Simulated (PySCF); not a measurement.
Isomers of C5H7NO2, one GFN2-xTB conformer each. Single-point energies are computed at PBE0/pcSseg-1 (PySCF, gas phase, no added dispersion term), electronic only.

| SMILES | GFN2-xTB relative energy (kJ/mol) |
| --- | --- |
| COC1=C(NC=O)C1 | 265.7 |
| COc1ncoc1C | 0.0 |
| NC(=O)C(=O)C1CC1 | 103.8 |
| C=C(/C=N/C)C(=O)O | 131.0 |
| C[C@@H]1OCO[C@H]1C#N | 124.1 |
| CNc1ccc(O)o1 | 37.8 |
| N=C1CC(C(=O)O)C1 | 86.9 |
| C=CCNC(=O)C=O | 168.8 |
| O=CNC1=COCC1 | 51.7 |
| CNC(=O)/C=C/C=O | 138.0 |

Conformers: `[CH3:1][O:2][C:3]1=[C:4]([NH:5][CH:6]=[O:7])[CH2:8]1` with C1–O2–C3–C4 174°, C3–C4–N5–C6 -5°, C4–N5–C6–O7 0°; `[CH3:1][O:2][c:3]1[n:4][cH:5][o:6][c:7]1[CH3:8]` with C1–O2–C3–N4 0°; `[NH2:1][C:2](=[O:3])[C:4](=[O:5])[CH:6]1[CH2:7][CH2:8]1` with H–N1–C2–O3 0° and 180°, N1–C2–C4–O5 0°, C2–C4–C6–C7 147°; `[CH2:1]=[C:2](/[CH:3]=[N:4]/[CH3:5])[C:6](=[O:7])[OH:8]` with C1–C2–C3–N4 -3°, C1–C2–C6–O7 -173°, C2–C6–O8–H 180°; `[CH3:1][C@@H:2]1[O:3][CH2:4][O:5][C@H:6]1[C:7]#[N:8]` with C1–C2–O3–C4 -146°, C2–O3–C4–O5 38°, O3–C4–O5–C6 -36°, C4–O5–C6–C7 -100°; `[CH3:1][NH:2][c:3]1[cH:4][cH:5][c:6]([OH:7])[o:8]1` with C1–N2–C3–C4 24°, C5–C6–O7–H 178°; `[NH:1]=[C:2]1[CH2:3][CH:4]([C:5](=[O:6])[OH:7])[CH2:8]1` with C3–C4–C5–O6 -77°, C4–C5–O7–H -178°; `[CH2:1]=[CH:2][CH2:3][NH:4][C:5](=[O:6])[CH:7]=[O:8]` with C1–C2–C3–N4 129°, C2–C3–N4–C5 119°, C3–N4–C5–O6 1°, N4–C5–C7–O8 2°; `[O:1]=[CH:2][NH:3][C:4]1=[CH:5][O:6][CH2:7][CH2:8]1` with O1–C2–N3–C4 0°, C2–N3–C4–C5 179°; `[CH3:1][NH:2][C:3](=[O:4])/[CH:5]=[CH:6]/[CH:7]=[O:8]` with C1–N2–C3–O4 -1°, N2–C3–C5–C6 180°, C5–C6–C7–O8 0°.

**Question.** What does PBE0/pcSseg-1 give for the same structures?

**Answer.** 
```csv
SMILES,PBE0/pcSseg-1 E (Eh),PBE0/pcSseg-1 (kJ/mol),GFN2-xTB (kJ/mol),point group
NC(=O)C(=O)C1CC1,-399.44624,0.0,103.8,Cs
CNC(=O)/C=C/C=O,-399.43408,31.9,138.0,Cs
N=C1CC(C(=O)O)C1,-399.43250,36.1,86.9,C1
C=C(/C=N/C)C(=O)O,-399.42648,51.9,131.0,near Cs
O=CNC1=COCC1,-399.42566,54.0,51.7,–
C=CCNC(=O)C=O,-399.42462,56.8,168.8,C1
COc1ncoc1C,-399.42405,58.3,0.0,Cs
CNc1ccc(O)o1,-399.41414,84.3,37.8,C1
C[C@@H]1OCO[C@H]1C#N,-399.40618,105.2,124.1,C1
COC1=C(NC=O)C1,-399.34467,266.7,265.7,–
```

GFN2-xTB puts COc1ncoc1C lowest instead; measured from each level's own lowest isomer, the values differ by up to 112.0 kJ/mol (C=CCNC(=O)C=O: 168.8 against 56.8). As drawn, the highest has a C=C bond outside aromatic rings, which the lowest lacks. Neighbours about 10 kJ/mol apart or less (CNC(=O)/C=C/C=O and N=C1CC(C(=O)O)C1; C=C(/C=N/C)C(=O)O and O=CNC1=COCC1; O=CNC1=COCC1 and C=CCNC(=O)C=O; C=CCNC(=O)C=O and COc1ncoc1C) can change places with a better method, another conformer or zero-point energy.

**Question.** Which frontier levels, dipoles and rotational constants go with these structures?

**Answer.** 
```json
{"SMILES": "NC(=O)C(=O)C1CC1", "HOMO (eV, PBE0/pcSseg-1)": "-7.20", "LUMO (eV)": "-1.86", "dipole (D)": "1.00", "A, B, C (MHz)": "4346, 1420, 1166"}
{"SMILES": "CNC(=O)/C=C/C=O", "HOMO (eV, PBE0/pcSseg-1)": "-7.71", "LUMO (eV)": "-2.60", "dipole (D)": "2.59", "A, B, C (MHz)": "6529, 891.1, 788.0"}
{"SMILES": "N=C1CC(C(=O)O)C1", "HOMO (eV, PBE0/pcSseg-1)": "-7.31", "LUMO (eV)": "-0.18", "dipole (D)": "3.10", "A, B, C (MHz)": "5502, 1222, 1146"}
{"SMILES": "C=C(/C=N/C)C(=O)O", "HOMO (eV, PBE0/pcSseg-1)": "-7.33", "LUMO (eV)": "-1.97", "dipole (D)": "0.90", "A, B, C (MHz)": "4751, 1151, 933.6"}
{"SMILES": "O=CNC1=COCC1", "HOMO (eV, PBE0/pcSseg-1)": "-5.67", "LUMO (eV)": "0.05", "dipole (D)": "2.50", "A, B, C (MHz)": "5327, 1385, 1114"}
{"SMILES": "C=CCNC(=O)C=O", "HOMO (eV, PBE0/pcSseg-1)": "-7.52", "LUMO (eV)": "-2.28", "dipole (D)": "2.17", "A, B, C (MHz)": "4271, 1051, 886.9"}
{"SMILES": "COc1ncoc1C", "HOMO (eV, PBE0/pcSseg-1)": "-6.08", "LUMO (eV)": "0.08", "dipole (D)": "0.27", "A, B, C (MHz)": "3511, 1925, 1263"}
{"SMILES": "CNc1ccc(O)o1", "HOMO (eV, PBE0/pcSseg-1)": "-4.94", "LUMO (eV)": "1.32", "dipole (D)": "2.60", "A, B, C (MHz)": "6274, 1303, 1092"}
{"SMILES": "C[C@@H]1OCO[C@H]1C#N", "HOMO (eV, PBE0/pcSseg-1)": "-8.26", "LUMO (eV)": "0.03", "dipole (D)": "3.01", "A, B, C (MHz)": "3078, 1901, 1387"}
{"SMILES": "COC1=C(NC=O)C1", "HOMO (eV, PBE0/pcSseg-1)": "-5.79", "LUMO (eV)": "0.08", "dipole (D)": "4.03", "A, B, C (MHz)": "4071, 1247, 967.4"}
```

Cost: 10 timed runs behind this (PBE0/pcSseg-1 NMR shielding; inputs of 15 atoms) took 16 to 90 s of wall time each (median 30 s), on one thread of various Arm Neoverse and Intel Xeon processors (where recorded). Some hosts were shared with other jobs, which can slow a run.
